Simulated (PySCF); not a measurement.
Job file and geometry (Å, from GFN2-xTB) of a spin–spin coupling run on SMILES [BH3-]C1CCC1, [C4H10B]-, PySCF 2.14.0, density-fitted response routines, B3LYP/pcJ-1 indirect spin-spin coupling, non-relativistic, gas phase; density fitting, a coarse starting grid and PySCF grid level 2 are the driver's defaults:

```
{"job": {"kind": "j", "xc": "B3LYP", "basis": "pcJ-1"}, "charge": -1, "multiplicity": 1}
B      1.749385     0.622375    -0.319167
C      0.470682    -0.417350    -0.281566
C     -0.851126     0.074088    -0.912262
C     -1.549343    -0.048505     0.446100
C     -0.256585    -0.583139     1.071416
H      2.669126     0.161406     0.347337
H      1.427100     1.711315     0.137240
H      2.125136     0.765256    -1.477239
H      0.762915    -1.392248    -0.691788
H     -1.278090    -0.568055    -1.690924
H     -0.801499     1.092309    -1.298205
H     -2.393339    -0.747613     0.467489
H     -1.888751     0.902792     0.863112
H      0.147191     0.043981     1.866547
H     -0.337215    -1.608622     1.449997
```

Question: Write the output of this run.

Answer: 
```
coarse grid: 11632 points
cycle   1  E = -183.1160078697  dE =  2.957e-01  |g| = 6.382e-01  |ddm| = 2.961e+00
cycle   2  E = -183.0150874485  dE =  1.009e-01  |g| = 8.911e-01  |ddm| = 2.314e+00
cycle   3  E = -183.2540503584  dE = -2.390e-01  |g| = 9.304e-02  |ddm| = 1.486e+00
cycle   4  E = -183.2558628194  dE = -1.812e-03  |g| = 3.667e-02  |ddm| = 1.164e-01
cycle   5  E = -183.2562146333  dE = -3.518e-04  |g| = 5.116e-03  |ddm| = 3.555e-02
cycle   6  E = -183.2562206064  dE = -5.973e-06  |g| = 8.273e-04  |ddm| = 6.779e-03
final grid: 109760 points
cycle   7  E = -183.2989149328  dE = -9.579e-05  |g| = 5.922e-03  |ddm| = 2.442e-02
cycle   8  E = -183.2989062164  dE =  8.716e-06  |g| = 8.186e-03  |ddm| = 1.347e-02
cycle   9  E = -183.2989233632  dE = -1.715e-05  |g| = 3.815e-04  |ddm| = 8.337e-03
cycle  10  E = -183.2989233854  dE = -2.221e-08  |g| = 1.779e-04  |ddm| = 4.974e-04
cycle  11  E = -183.2989233921  dE = -6.735e-09  |g| = 4.771e-05  |ddm| = 1.789e-04
cycle  12  E = -183.2989233926  dE = -5.169e-10  |g| = 7.352e-06  |ddm| = 4.584e-05
converged SCF energy = -183.2989233926

Indirect spin-spin couplings (Hz)
  i      j    bonds     total        FC       PSO       DSO        SD
  0 B    1 C    1     42.858    42.645    -0.642     0.222     0.633
  0 B    2 C    2     -1.152    -1.001    -0.112    -0.002    -0.036
  0 B    3 C    3      1.925     1.946     0.043    -0.062    -0.002
  0 B    4 C    2     -1.152    -1.001    -0.112    -0.002    -0.036
  0 B    5 H    1     84.757    84.052    -0.087     0.665     0.127
  0 B    6 H    1     88.059    87.368    -0.142     0.705     0.128
  0 B    7 H    1     84.727    84.022    -0.087     0.664     0.127
  0 B    8 H    2     -3.845    -3.829     0.092    -0.195     0.086
  0 B    9 H    3      3.394     3.441     0.350    -0.399     0.003
  0 B   10 H    3      6.236     6.229    -0.134     0.144    -0.003
  0 B   11 H    4     -0.379    -0.361     0.456    -0.478     0.004
  0 B   13 H    3      6.241     6.234    -0.135     0.145    -0.003
  0 B   14 H    3      3.391     3.438     0.349    -0.399     0.003
  1 C    2 C    1     27.895    26.650     1.031     0.214         -
  1 C    3 C    2     -6.785    -6.683    -0.134     0.032         -
  1 C    4 C    1     27.868    26.623     1.031     0.214         -
  1 C    5 H    2     -2.102    -2.056    -0.122     0.076         -
  1 C    6 H    2     -3.165    -3.133    -0.100     0.069         -
  1 C    7 H    2     -2.098    -2.052    -0.122     0.076         -
  1 C    8 H    1    124.396   122.321     1.112     0.964         -
  1 C    9 H    2     -3.116    -3.353     0.437    -0.200         -
  1 C   10 H    2     -1.391    -1.744     0.496    -0.143         -
  1 C   11 H    3      3.089     3.218     0.264    -0.393         -
  1 C   12 H    3      1.877     1.990     0.239    -0.352         -
  1 C   13 H    2     -1.388    -1.742     0.496    -0.143         -
  1 C   14 H    2     -3.107    -3.344     0.437    -0.200         -
  2 C    3 C    1     28.968    27.668     1.098     0.202         -
  2 C    4 C    2     -6.862    -6.681    -0.211     0.030         -
  2 C    5 H    3     15.204    15.238     0.251    -0.285         -
  2 C    6 H    3      5.117     5.118    -0.048     0.046         -
  2 C    7 H    3      4.339     4.363    -0.036     0.012         -
  2 C    8 H    2     -3.271    -3.439     0.295    -0.126         -
  2 C    9 H    1    127.777   125.787     1.139     0.851         -
  2 C   10 H    1    138.960   137.367     0.736     0.858         -
  2 C   11 H    2     -3.305    -3.535     0.452    -0.221         -
  2 C   12 H    2     -3.319    -3.546     0.436    -0.209         -
  2 C   13 H    3      4.159     4.305     0.244    -0.390         -
  2 C   14 H    3      3.690     3.826     0.243    -0.378         -
  3 C    4 C    1     28.946    27.644     1.100     0.202         -
  3 C    5 H    4     -0.665    -0.650     0.235    -0.251         -
  3 C    6 H    4     -0.381    -0.372     0.015    -0.024         -
  3 C    7 H    4     -0.669    -0.653     0.236    -0.251         -
  3 C    8 H    3      3.215     3.329     0.238    -0.352         -
  3 C    9 H    2     -3.687    -3.891     0.411    -0.208         -
  3 C   10 H    2     -3.305    -3.498     0.397    -0.204         -
  3 C   11 H    1    127.767   125.782     1.152     0.833         -
  3 C   12 H    1    131.504   129.669     1.001     0.834         -
  3 C   13 H    2     -3.307    -3.500     0.397    -0.204         -
  3 C   14 H    2     -3.690    -3.894     0.411    -0.207         -
  4 C    5 H    3      4.389     4.414    -0.037     0.013         -
  4 C    6 H    3      5.101     5.103    -0.047     0.046         -
  4 C    7 H    3     15.227    15.261     0.251    -0.285         -
  4 C    8 H    2     -3.296    -3.464     0.294    -0.126         -
  4 C    9 H    3      3.693     3.828     0.242    -0.378         -
  4 C   10 H    3      4.167     4.313     0.244    -0.390         -
  4 C   11 H    2     -3.306    -3.537     0.452    -0.221         -
  4 C   12 H    2     -3.321    -3.549     0.436    -0.209         -
  4 C   13 H    1    138.992   137.400     0.735     0.858         -
  4 C   14 H    1    127.801   125.812     1.139     0.850         -
  5 H    6 H    2     -8.999    -9.057     1.109    -1.051         -
  5 H    7 H    2    -10.406   -10.457     1.170    -1.119         -
  5 H    8 H    3      3.667     3.705     0.120    -0.158         -
  5 H   10 H    4      0.193     0.246     0.979    -1.032         -
  5 H   11 H    5     -0.154    -0.095     1.151    -1.209         -
  5 H   13 H    4     -0.312    -0.305    -0.557     0.549         -
  5 H   14 H    4     -0.354    -0.281     0.420    -0.493         -
  6 H    7 H    2     -9.000    -9.058     1.109    -1.051         -
  6 H    8 H    3      8.431     8.546     1.844    -1.959         -
  6 H    9 H    4     -0.170    -0.094     1.246    -1.322         -
  6 H   10 H    4     -0.295    -0.341    -0.992     1.037         -
  6 H   13 H    4     -0.294    -0.340    -0.991     1.037         -
  6 H   14 H    4     -0.168    -0.093     1.246    -1.322         -
  7 H    8 H    3      3.682     3.720     0.120    -0.158         -
  7 H    9 H    4     -0.352    -0.279     0.421    -0.494         -
  7 H   10 H    4     -0.315    -0.307    -0.552     0.544         -
  7 H   11 H    5     -0.154    -0.096     1.151    -1.209         -
  7 H   13 H    4      0.196     0.249     0.979    -1.032         -
  8 H    9 H    3     11.780    11.780    -0.250     0.249         -
  8 H   10 H    3      6.780     6.852     2.148    -2.220         -
  8 H   11 H    4      0.624     0.791     0.899    -1.066         -
  8 H   12 H    4     -1.600    -1.449     2.166    -2.317         -
  8 H   13 H    3      6.778     6.850     2.147    -2.219         -
  8 H   14 H    3     11.775    11.776    -0.250     0.249         -
  9 H   10 H    2    -10.708   -10.897     2.473    -2.284         -
  9 H   11 H    3     11.948    11.977    -0.097     0.068         -
  9 H   12 H    3      6.419     6.522     2.177    -2.281         -
  9 H   13 H    4     -1.137    -0.984     2.178    -2.331         -
 10 H   11 H    3      6.208     6.310     2.135    -2.237         -
 10 H   12 H    3     11.434    11.463    -0.165     0.136         -
 10 H   14 H    4     -1.135    -0.982     2.178    -2.331         -
 11 H   12 H    2    -11.584   -11.773     2.514    -2.325         -
 11 H   13 H    3      6.210     6.311     2.134    -2.236         -
 11 H   14 H    3     11.946    11.975    -0.098     0.069         -
 12 H   13 H    3     11.435    11.463    -0.165     0.137         -
 12 H   14 H    3      6.412     6.516     2.175    -2.279         -
 13 H   14 H    2    -10.701   -10.890     2.471    -2.282         -
```

Size and cost of the density-fitted run: 235 basis functions, 34 s wall time on 1 thread of an Arm Neoverse V1, shared host.
